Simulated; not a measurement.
Eu II, 62 electrons, occupied as [Xe] 4f7 6s1 (the NIST ground configuration). All-electron calculation, Dirac Kohn-Sham, PBE, spin-unpolarised, spherical densities, finite nucleus; open shells are shared between the two j in proportion to 2j + 1; Fermi nuclear charge, rms radius 5.1115 fm. Program: a radial shooting solver on a logarithmic mesh with Libxc functionals.

Spin-orbit splittings of the eigenvalues, e(l+1/2) - e(l-1/2), with zeta = 2 splitting/(2l+1) and mean radii in bohr:

| shell | occ. | splitting (eV) | zeta (eV) | <r> j=l-1/2 | <r> j=l+1/2 |
|---|---|---|---|---|---|
| 2p | 6 | 648.0 | 432.0 | 0.07907 | 0.08580 |
| 3p | 6 | 132.1 | 88.07 | 0.2388 | 0.2517 |
| 3d | 10 | 28.74 | 11.50 | 0.2235 | 0.2276 |
| 4p | 6 | 29.14 | 19.43 | 0.5791 | 0.6084 |
| 4d | 10 | 5.228 | 2.091 | 0.6482 | 0.6587 |
| 4f | 7 | 0.6176 | 0.1765 | 0.9574 | 0.9765 |
| 5p | 6 | 3.802 | 2.534 | 1.560 | 1.657 |
| 5d | 0 | 0.2389 | 0.09554 | 2.776 | 2.849 |
| 6p | 0 | 0.3331 | 0.2221 | 4.790 | 5.024 |

Time and hardware: the calculation behind this took 0.27 s of wall time on one thread (processor not recorded).
